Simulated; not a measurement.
```yaml
crystal:
  periodic: [false, false, false]
  atoms:
    - {symbol: Na, position_ang: [-1.177113, -1.168931, -3.580874]}
    - {symbol: F, position_ang: [-1.283358, -1.281184, -1.193320]}
    - {symbol: Na, position_ang: [-1.254473, -1.244076, 1.207082]}
    - {symbol: F, position_ang: [-1.205678, -1.202433, 3.608295]}
    - {symbol: F, position_ang: [-1.206311, 1.207841, -3.606173]}
    - {symbol: Na, position_ang: [-1.246141, 1.255811, -1.204891]}
    - {symbol: F, position_ang: [-1.280565, 1.283020, 1.195517]}
    - {symbol: Na, position_ang: [-1.165015, 1.175024, 3.582772]}
    - {symbol: F, position_ang: [1.200238, -1.209223, -3.607860]}
    - {symbol: Na, position_ang: [1.243819, -1.256283, -1.206536]}
    - {symbol: F, position_ang: [1.282754, -1.282625, 1.193848]}
    - {symbol: Na, position_ang: [1.171229, -1.173505, 3.581296]}
    - {symbol: Na, position_ang: [1.170975, 1.167444, -3.583376]}
    - {symbol: F, position_ang: [1.281051, 1.280778, -1.196041]}
    - {symbol: Na, position_ang: [1.256701, 1.244336, 1.204477]}
    - {symbol: F, position_ang: [1.211852, 1.203983, 3.605785]}
basis:
  gaussian: {orbitals: def2-TZVPP, final_grid: {core_spheres: 1, valence_spheres: 1, degree: 5}}
hamiltonian: {xc: {name: wB97M-V}}
scf: {omitted_lower_state_checks: [starts]}
output: {forces: true}
```

```sh
$ dft run in.yaml --threads 4 --pin off --events-out ev --progress --plain --max-ram 6963MiB
```

(1) Does this run fit into the memory that it is given?

## Answers

(1) No. It has 504 basis functions, and the program plans for 8 GiB where 7 GiB are given.

Time and hardware: the run behind this (16 atoms in its input) lasted 18 s of wall time on 4 threads of Arm Neoverse V2. The host was shared with other jobs. The program was a development build.
